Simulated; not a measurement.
The rutherfordium ion Rf3+, 101 electrons, occupied as [Rn] 5f14 7s1 (the NIST ground configuration). All-electron calculation, scalar-relativistic Kohn-Sham, PBE, spin-polarised, spherical densities, finite nucleus; open shells are filled with parallel spins first (spin-orbit coupling, left out, can overturn this in heavy ions); Fermi nuclear charge, rms radius 5.95 fm (estimated from 0.836 A^(1/3) + 0.57 fm). Program: a radial shooting solver on a logarithmic mesh with Libxc functionals.

Normalised radial functions P(r) = r R(r), r in bohr:

r,6p up,5f up,7s down
0.001434,0.0067,0.0000,0.0504
0.002281,0.0135,0.0000,0.0600
0.003628,0.0270,0.0000,0.0649
0.005769,0.0520,0.0000,0.0580
0.009176,0.0941,0.0002,0.0295
0.01459,0.1512,0.0012,-0.0249
0.0234,0.1921,0.0061,-0.0840
0.03721,0.1315,0.0267,-0.0768
0.05918,-0.0919,0.0989,0.0459
0.09412,-0.2605,0.2845,0.1276
0.1497,0.0538,0.5520,-0.0701
0.2381,0.3496,0.5268,-0.1393
0.3786,-0.2820,-0.2003,0.2208
0.607,-0.3318,-1.0357,-0.0249
0.9654,0.7348,-0.9981,-0.3778
1.535,0.9002,-0.4862,0.2423
2.442,0.3186,-0.1288,0.7385
3.884,0.0317,-0.0144,0.3769
6.177,0.0005,-0.0004,0.0440

6p up: eigenvalue -61.501 eV, 4 radial nodes at r = 0.0504, 0.143, 0.322, 0.708 bohr, <r> = 1.44 bohr, 90 % of the charge inside 2.07 bohr. 5f up: eigenvalue -45.982 eV, 1 radial node at r = 0.344 bohr, <r> = 0.934 bohr, 90 % of the charge inside 1.46 bohr. 7s down (empty): eigenvalue -27.391 eV, 6 radial nodes at r = 0.0121, 0.0514, 0.133, 0.288, 0.595, 1.34 bohr, <r> = 2.68 bohr, 90 % of the charge inside 3.77 bohr.

Cost: the run behind this took 0.33 s of wall time on one thread (processor not recorded).
